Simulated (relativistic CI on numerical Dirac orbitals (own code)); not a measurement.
# Electric-dipole transitions in Bh XXXI

Method of calculation: Dirac-Coulomb-Breit CI, KLI orbitals optimised for each configuration, model QED, unscaled Slater integrals (own radial code, finite nucleus).

CI space (outside the closed core [Kr] 4d10 4f14): 5s²5p⁶5d⁹, 5s²5p⁶5d⁸5f, 5s²5p⁵5d¹⁰, 5s²5p⁶5d⁸6s, 5s²5p⁶5d⁸5g, 5s²5p⁵5d⁹5f, 5s5p⁶5d¹⁰, 5s²5p⁶5d⁸6p, 5s²5p⁶5d⁷5f6s, 5s²5p⁵5d⁹5g, 5s5p⁶5d⁹5f, 5s²5p⁶5d⁷6s6p, 5s²5p⁶5d⁸6d, 5s²5p⁵5d⁹6s, 5s²5p⁶5d⁷6s², 5s²5p⁶5d⁶5f6s², 5s²5p⁶5d⁶5g6s², 5s²5p⁵5d⁷5f6s². Double excitations out of closed p, d and f shells are left out; levels of such configurations are missing from the list, as are those of other unlisted configurations, and high levels can miss mixing partners.

| λ vac (Å) | Lower | Upper | A (s⁻¹) | gf | Branching (%) |
| --- | --- | --- | --- | --- | --- |
| 36.919 | 5s²5p⁶5d⁹ ²D3/2 [2] | 5s²5p⁵5d¹⁰ ²P°1/2 [155] | 1.02e+13 | 4.16e+00 | 99.9 |
| 39.068 | 5s²5p⁶5d⁹ ²D5/2 [1] | 5s²5p⁶5d⁸6p ²P°3/2 [122] | 1.60e+12 | 1.46e+00 | 87.2 |
| 39.134 | 5s²5p⁶5d⁹ ²D3/2 [2] | 5s²5p⁶5d⁸6p ²F°5/2 [135] | 1.43e+12 | 1.97e+00 | 83.5 |
| 39.266 | 5s²5p⁶5d⁹ ²D5/2 [1] | 5s²5p⁶5d⁸6p ²D°5/2 [121] | 1.11e+12 | 1.54e+00 | 82.9 |
| 39.440 | 5s²5p⁶5d⁹ ²D5/2 [1] | 5s²5p⁶5d⁸6p ²D°5/2 [120] | 1.12e+12 | 1.56e+00 | 83.0 |
| 39.482 | 5s²5p⁶5d⁹ ²D5/2 [1] | 5s²5p⁶5d⁸6p ²F°7/2 [118] | 7.88e+11 | 1.47e+00 | 77.6 |
| 44.294 | 5s²5p⁶5d⁹ ²D5/2 [1] | 5s²5p⁶5d⁸6p ²F°7/2 [113] | 2.23e+12 | 5.25e+00 | 99.1 |
| 44.326 | 5s²5p⁶5d⁹ ²D5/2 [1] | 5s²5p⁶5d⁸6p ²P°3/2 [112] | 2.10e+12 | 2.48e+00 | 98.6 |
| 44.574 | 5s²5p⁶5d⁹ ²D3/2 [2] | 5s²5p⁶5d⁸6p ²D°3/2 [115] | 3.25e+12 | 3.88e+00 | 99.3 |
| 44.624 | 5s²5p⁶5d⁹ ²D5/2 [1] | 5s²5p⁶5d⁸6p ²D°5/2 [110] | 1.79e+12 | 3.20e+00 | 98.6 |
| 51.052 | 5s²5p⁶5d⁹ ²D5/2 [1] | 5s²5p⁶5d⁸5f ²F°7/2 [89] | 8.48e+12 | 2.65e+01 | 100.0 |
| 51.070 | 5s²5p⁶5d⁹ ²D5/2 [1] | 5s²5p⁶5d⁸5f ²P°3/2 [88] | 8.62e+12 | 1.35e+01 | 100.0 |
| 51.120 | 5s²5p⁶5d⁹ ²D3/2 [2] | 5s²5p⁶5d⁸5f ²F°5/2 [105] | 9.31e+12 | 2.19e+01 | 100.0 |
| 51.205 | 5s²5p⁶5d⁹ ²D5/2 [1] | 5s²5p⁶5d⁸5f ²D°5/2 [87] | 1.41e+12 | 3.32e+00 | 99.6 |
| 51.367 | 5s²5p⁶5d⁹ ²D5/2 [1] | 5s²5p⁶5d⁸5f ²D°5/2 [86] | 6.62e+12 | 1.57e+01 | 100.0 |
| 52.076 | 5s²5p⁶5d⁹ ²D3/2 [2] | 5s²5p⁶5d⁸5f ²D°3/2 [104] | 7.32e+12 | 1.19e+01 | 100.0 |
| 56.403 | 5s²5p⁶5d⁹ ²D3/2 [2] | 5s²5p⁶5d⁸5f ²P°1/2 [96] | 3.38e+12 | 3.22e+00 | 100.0 |
| 62.458 | 5s²5p⁶5d⁸5f ⁴H°11/2 [10] | 5s²5p⁶5d⁸5g ²H11/2 [199] | 5.71e+11 | 4.00e+00 | 31.0 |
| 62.923 | 5s²5p⁶5d⁸5f ²I°13/2 [7] | 5s²5p⁶5d⁸5g ²I13/2 [185] | 3.73e+11 | 3.10e+00 | 25.5 |
| 63.161 | 5s²5p⁶5d⁹ ²D5/2 [1] | 5s²5p⁶5d⁸5f ⁴G°7/2 [27] | 2.89e+11 | 1.38e+00 | 100.0 |
| 63.411 | 5s²5p⁶5d⁸5f ⁴H°11/2 [10] | 5s²5p⁶5d⁸5g ²I13/2 [185] | 7.39e+11 | 6.23e+00 | 50.6 |
| 63.960 | 5s²5p⁶5d⁸5f ²I°13/2 [7] | 5s²5p⁶5d⁸5g ²K15/2 [181] | 1.13e+12 | 1.11e+01 | 92.2 |
| 64.555 | 5s²5p⁶5d⁸5f ⁴I°15/2 [13] | 5s²5p⁶5d⁸5g ⁴I15/2 [184] | 4.26e+11 | 4.26e+00 | 28.8 |
| 65.101 | 5s²5p⁶5d⁸5f ⁴H°13/2 [18] | 5s²5p⁶5d⁸5g ⁴I15/2 [184] | 1.01e+12 | 1.02e+01 | 68.0 |
| 65.421 | 5s²5p⁶5d⁸5f ²I°13/2 [7] | 5s²5p⁵5d⁹5f ⁴G11/2 [167] | 6.43e+11 | 4.95e+00 | 77.6 |
| 65.793 | 5s²5p⁶5d⁸5f ⁴I°15/2 [13] | 5s²5p⁶5d⁸5g ⁴K17/2 [178] | 1.14e+12 | 1.34e+01 | 100.0 |
| 66.008 | 5s²5p⁶5d⁸5f ⁴I°15/2 [13] | 5s²5p⁵5d⁹5f ⁴H13/2 [175] | 5.26e+11 | 4.81e+00 | 54.2 |
| 66.363 | 5s²5p⁶5d⁸5f ⁴H°11/2 [10] | 5s²5p⁵5d⁹5f ⁴G9/2 [162] | 5.12e+11 | 3.38e+00 | 53.1 |
| 67.054 | 5s²5p⁶5d⁸5f ⁴G°9/2 [8] | 5s²5p⁵5d⁹5f ⁴D7/2 [157] | 4.72e+11 | 2.55e+00 | 59.3 |
| 69.219 | 5s²5p⁶5d⁸5f ²I°13/2 [7] | 5s²5p⁵5d⁹5f ²I13/2 [145] | 2.10e+11 | 2.11e+00 | 78.1 |

Terms are leading LS components. Brackets give the number of a level in order of energy, since labels repeat. The list gives strong lines, with weight on those to low levels, without lines whose two gauges differ by over a factor of 2.5, among the lowest 200 of 3147 levels, so that lines to higher ones, which can be the strongest, are missing. Levels whose partners in the same complex of configurations lie outside the list can be far off, and so can their lines. Rates are taken at the computed energies, electric ones in the length gauge.

At this charge energies of transitions that change n are usually good to better than 1 %, and those within a shell (Δn = 0) to a few per cent.

LS names give the leading component of a level, which can be under half, so a name can repeat, a term be missing and a line seem to break the LS rules.

Cost: the calculation behind this took 4.4 s (wall time) on one thread of Arm Neoverse N1. The host was shared with other jobs.
